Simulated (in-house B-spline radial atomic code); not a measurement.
Whole-atom quantities along the 42-electron series, configuration [Kr] 4d6. Computed with a B-spline radial code for spherical atoms: non-relativistic Hartree-Fock, average of the configuration, point nuclei.

For ions that NIST doesn't list, the configuration is carried over from the isoelectronic series.

This level leaves out relativity, spin-orbit splitting included, which matters for heavy ions.

```json
{"ion": "Es57+", "Z": "99", "E/Z² (Eh)": "-2.8635", "Σ<r²> (bohr²)": "1.7854", "n(0)/Z³ (bohr⁻³)": "0.72388", "Lamb diamagnetic shielding (ppm)": "10984.1", "repulsion over attraction": "0.083774"}
{"ion": "Fm58+", "Z": "100", "E/Z² (Eh)": "-2.8687", "Σ<r²> (bohr²)": "1.74", "n(0)/Z³ (bohr⁻³)": "0.72411", "Lamb diamagnetic shielding (ppm)": "11106.2", "repulsion over attraction": "0.083016"}
{"ion": "Md59+", "Z": "101", "E/Z² (Eh)": "?", "Σ<r²> (bohr²)": "?", "n(0)/Z³ (bohr⁻³)": "?", "Lamb diamagnetic shielding (ppm)": "?", "repulsion over attraction": "?"}
{"ion": "No60+", "Z": "102", "E/Z² (Eh)": "-2.8789", "Σ<r²> (bohr²)": "1.6543", "n(0)/Z³ (bohr⁻³)": "0.72456", "Lamb diamagnetic shielding (ppm)": "11350.3", "repulsion over attraction": "0.08154"}
{"ion": "Lr61+", "Z": "103", "E/Z² (Eh)": "-2.8839", "Σ<r²> (bohr²)": "1.6139", "n(0)/Z³ (bohr⁻³)": "0.72478", "Lamb diamagnetic shielding (ppm)": "11472.4", "repulsion over attraction": "0.080821"}
{"ion": "Rf62+", "Z": "104", "E/Z² (Eh)": "-2.8888", "Σ<r²> (bohr²)": "1.5749", "n(0)/Z³ (bohr⁻³)": "0.725", "Lamb diamagnetic shielding (ppm)": "11594.5", "repulsion over attraction": "0.080114"}
{"ion": "Db63+", "Z": "105", "E/Z² (Eh)": "-2.8936", "Σ<r²> (bohr²)": "1.5373", "n(0)/Z³ (bohr⁻³)": "0.72521", "Lamb diamagnetic shielding (ppm)": "11716.6", "repulsion over attraction": "0.079419"}
{"ion": "Sg64+", "Z": "106", "E/Z² (Eh)": "-2.8983", "Σ<r²> (bohr²)": "1.501", "n(0)/Z³ (bohr⁻³)": "0.72542", "Lamb diamagnetic shielding (ppm)": "11838.6", "repulsion over attraction": "0.078735"}
{"ion": "Bh65+", "Z": "107", "E/Z² (Eh)": "-2.9029", "Σ<r²> (bohr²)": "1.4661", "n(0)/Z³ (bohr⁻³)": "0.72563", "Lamb diamagnetic shielding (ppm)": "11960.7", "repulsion over attraction": "0.078063"}
{"ion": "Hs66+", "Z": "108", "E/Z² (Eh)": "-2.9075", "Σ<r²> (bohr²)": "1.4323", "n(0)/Z³ (bohr⁻³)": "0.72583", "Lamb diamagnetic shielding (ppm)": "12082.8", "repulsion over attraction": "0.077402"}
{"ion": "Mt67+", "Z": "109", "E/Z² (Eh)": "-2.9119", "Σ<r²> (bohr²)": "1.3997", "n(0)/Z³ (bohr⁻³)": "0.72603", "Lamb diamagnetic shielding (ppm)": "12204.8", "repulsion over attraction": "0.076752"}
{"ion": "Ds68+", "Z": "110", "E/Z² (Eh)": "-2.9164", "Σ<r²> (bohr²)": "1.3683", "n(0)/Z³ (bohr⁻³)": "0.72623", "Lamb diamagnetic shielding (ppm)": "12326.9", "repulsion over attraction": "0.076113"}
{"ion": "Rg69+", "Z": "111", "E/Z² (Eh)": "-2.9207", "Σ<r²> (bohr²)": "1.3378", "n(0)/Z³ (bohr⁻³)": "0.72642", "Lamb diamagnetic shielding (ppm)": "12448.9", "repulsion over attraction": "0.075483"}
{"ion": "Cn70+", "Z": "112", "E/Z² (Eh)": "-2.9249", "Σ<r²> (bohr²)": "1.3084", "n(0)/Z³ (bohr⁻³)": "0.72661", "Lamb diamagnetic shielding (ppm)": "12571", "repulsion over attraction": "0.074864"}
{"ion": "Fl72+", "Z": "114", "E/Z² (Eh)": "-2.9333", "Σ<r²> (bohr²)": "1.2525", "n(0)/Z³ (bohr⁻³)": "0.72698", "Lamb diamagnetic shielding (ppm)": "12815.1", "repulsion over attraction": "0.073655"}
{"ion": "Mc73+", "Z": "115", "E/Z² (Eh)": "?", "Σ<r²> (bohr²)": "?", "n(0)/Z³ (bohr⁻³)": "?", "Lamb diamagnetic shielding (ppm)": "?", "repulsion over attraction": "?"}
{"ion": "Lv74+", "Z": "116", "E/Z² (Eh)": "-2.9413", "Σ<r²> (bohr²)": "1.2", "n(0)/Z³ (bohr⁻³)": "0.72734", "Lamb diamagnetic shielding (ppm)": "13059.2", "repulsion over attraction": "0.072484"}
{"ion": "Ts75+", "Z": "117", "E/Z² (Eh)": "?", "Σ<r²> (bohr²)": "?", "n(0)/Z³ (bohr⁻³)": "?", "Lamb diamagnetic shielding (ppm)": "?", "repulsion over attraction": "?"}
{"ion": "Og76+", "Z": "118", "E/Z² (Eh)": "-2.9491", "Σ<r²> (bohr²)": "1.1509", "n(0)/Z³ (bohr⁻³)": "0.72768", "Lamb diamagnetic shielding (ppm)": "13303.4", "repulsion over attraction": "0.071349"}
```

Q: Fill in the row of Md59+.

A: E/Z² (Eh): -2.8739; Σ<r²> (bohr²): 1.6964; n(0)/Z³ (bohr⁻³): 0.72434; Lamb diamagnetic shielding (ppm): 11228.3; repulsion over attraction: 0.082272.

Q: Fill in the row of Mc73+.

A: E/Z² (Eh): -2.9373; Σ<r²> (bohr²): 1.2258; n(0)/Z³ (bohr⁻³): 0.72716; Lamb diamagnetic shielding (ppm): 12937.2; repulsion over attraction: 0.073065.

Q: Fill in the row of Ts75+.

A: E/Z² (Eh): -2.9453; Σ<r²> (bohr²): 1.1751; n(0)/Z³ (bohr⁻³): 0.72751; Lamb diamagnetic shielding (ppm): 13181.3; repulsion over attraction: 0.071912.

Q: With what power of Z does the column «Σ<r²> (bohr²)» change over this range?

A: A fit of the logarithm of its size against log Z from Z = 99 to 118 has slope -2.50. Unscreened non-relativistic hydrogenic orbitals would give -2.

Time and hardware: 19 timed runs behind this took 0.04 to 0.07 s of wall time each (median 0.07 s), on one thread (processor not recorded).
